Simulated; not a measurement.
Problem. These are the eigenvalues of the occupied orbitals of an atom or ion with whole-number occupations (eV). Calculated with a radial shooting solver on a logarithmic mesh with Libxc functionals: scalar-relativistic Kohn-Sham, PBE, spin-polarised, spherical densities, finite nucleus; Fermi nuclear charge, rms radius of each element as measured or else 0.836 A^(1/3) + 0.57 fm.

| orbital | eigenvalue |
|---|---|
| 1s up | -147183.1 |
| 1s down | -147181.3 |
| 2s up | -32096.19 |
| 2s down | -32095.20 |
| 2p up | -26698.30 |
| 2p down | -26696.85 |
| 3s up | -11455.83 |
| 3s down | -11454.14 |
| 3p up | -9962.893 |
| 3p down | -9960.957 |
| 3d up | -8884.576 |
| 3d down | -8882.836 |
| 4s up | -5670.754 |
| 4s down | -5661.900 |
| 4p up | -5109.252 |

Which element is it, and in what charge state? The configuration may be excited. Open shells, if any, are filled with parallel spins first.

Solution. Z = 100, fermium, charge +69: Fm69+ in [Ar] 3d10 4s2 4p1. The list shows which subshells hold electrons but not how many an open one holds; the 1s level, -5408.9 hartree, gives Z - s = 104.0 by -(Z - s)^2/2, which with screening and relativity narrows Z to a few neighbours, and the depths of the outer levels then fix element, charge and occupations together.

Time and hardware: the run behind this took 0.2 s on one thread (processor not recorded).
